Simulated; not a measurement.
Cm55+, 41 electrons, occupied as [Kr] 4d5 (the NIST ground configuration). All-electron calculation, non-relativistic Kohn-Sham, PBE, spin-polarised, spherical densities, point nucleus; open shells are filled with parallel spins first (spin-orbit coupling, left out, can overturn this in heavy ions); relativity is left out, which matters for an element this heavy. Program: a radial shooting solver on a logarithmic mesh with Libxc functionals.

Unscreened Slater integrals over Kohn-Sham orbitals (hartree). They are taken over the spin-up orbitals. Empty in this configuration: 5s.

| integral | value |
|---|---|
| F0(4d,4d) | 3.0375 |
| F2(4d,4d) | 1.5503 |
| F4(4d,4d) | 1.0593 |
| F0(4d,4p) | 2.9610 |
| F2(4d,4p) | 1.5100 |
| G1(4d,4p) | 1.8074 |
| G3(4d,4p) | 1.1772 |
| F0(4d,4s) | 2.9335 |
| G2(4d,4s) | 1.3662 |
| F0(4d,3d) | 3.8677 |
| F2(4d,3d) | 1.1817 |
| F4(4d,3d) | 0.59989 |
| G0(4d,3d) | 0.36398 |
| G2(4d,3d) | 0.47439 |
| G4(4d,3d) | 0.37806 |
| F0(4d,5s) | 2.0430 |
| G2(4d,5s) | 0.20651 |
| F0(4p,4p) | 2.9021 |
| F2(4p,4p) | 1.5125 |
| F0(4p,4s) | 2.8769 |
| G1(4p,4s) | 1.9261 |
| F0(4p,3d) | 3.6879 |
| F2(4p,3d) | 1.0526 |
| G1(4p,3d) | 0.33790 |
| G3(4p,3d) | 0.34203 |
| F0(4p,5s) | 2.0229 |
| G1(4p,5s) | 0.20869 |
| F0(4s,4s) | 2.8548 |
| F0(4s,3d) | 3.6187 |
| G2(4s,3d) | 0.31716 |
| F0(4s,5s) | 2.0148 |
| G0(4s,5s) | 0.15437 |
| F0(3d,3d) | 6.8781 |
| F2(3d,3d) | 3.5548 |
| F4(3d,3d) | 2.2991 |
| F0(3d,5s) | 2.3094 |
| G2(3d,5s) | 0.11446 |
| F0(5s,5s) | 1.7015 |

Derived for the open shells (J is the average intra-shell exchange parameter used in DFT+U). 4d: Racah B = F2/49 - 5 F4/441 = 0.01963 hartree, C = 35 F4/441 = 0.08407 hartree, C/B = 4.28, F4/F2 = 0.683, J = (F2 + F4)/14 = 0.1864 hartree.

Time and hardware: the calculation behind this took 0.16 s of wall time on one thread (processor not recorded).
